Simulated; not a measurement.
Consider the ligand exchange at the Si–N bond: `C=N[SiH2]NC` + HBr → `C=N[SiH2]Br` + CH₃NH₂.

Computed with an electronic-structure code on PBE0-D4/def2-TZVP structures; ΔE is electronic, products minus reactants. CCSD(T)/CBS is the MP2 limit (def2-TZVPP, def2-QZVPP) plus CCSD(T) − MP2 in def2-TZVPP, frozen cores. DFT in def2-TZVPP. B3LYP here is the variant with VWN-RPA as its local correlation; programs differ in this. For Br outer-core shells are correlated without core-valence functions, which leaves a few kJ/mol of doubt a bond. Scalar relativity is left out up to krypton. One conformer a species, not always the lowest.

```csv
level,ΔE (kJ/mol)
PBE0-D4,-39.4
B2PLYP,-36.1
r2SCAN,-39.0
PBE0,-41.9
B3LYP,-37.1
CCSD/def2-TZVPP,-33.0
MP2/def2-QZVPP,-38.4
MP2/CBS(def2),-40.8
```

**Question.** What does CCSD(T)/CBS give? (Best estimate.)

**Answer.** The program gave: -37.6 kJ/mol. The listed levels differ from it by -1.8, 1.5, -1.4, -4.3, 0.5, 4.6, -0.8, -3.2 kJ/mol.

Largest T1 diagnostic among the species: 0.012.

In def2-TZVPP, CCSD(T) changes the Hartree–Fock value by +9.2 kJ/mol (the triples alone add +0.6 kJ/mol) and MP2 changes it by +6.0 kJ/mol. The D4 term adds +3.8 kJ/mol with B3LYP and +2.4 kJ/mol with PBE0; it sums over pairs of atoms, weighted by their polarisabilities, and B3LYP, whose exchange is more repulsive, gets the larger term.

CCSD(T)/CBS has its own doubt, a few kJ/mol and more with outer-core shells, so smaller differences from it don't rank the levels.

Wall times of runs on species here (2 to 13 atoms): PBE0-D4/def2-TZVPP single point (4 runs), 0.5 to 2.6 s each; PBE0-D4/def2-TZVP relaxation (4 runs), 2.5 to 37 s each; MP2/def2-QZVPP single point (3 runs), 4.9 to 23 s each; CCSD(T)/def2-TZVPP single point (4 runs), 0.89 s to 3.1 min each. They ran on 2 to 4 threads of AMD EPYC 7R13 or Arm Neoverse V2 (where recorded). Some hosts were shared, so the times are rough. The program was a development build.
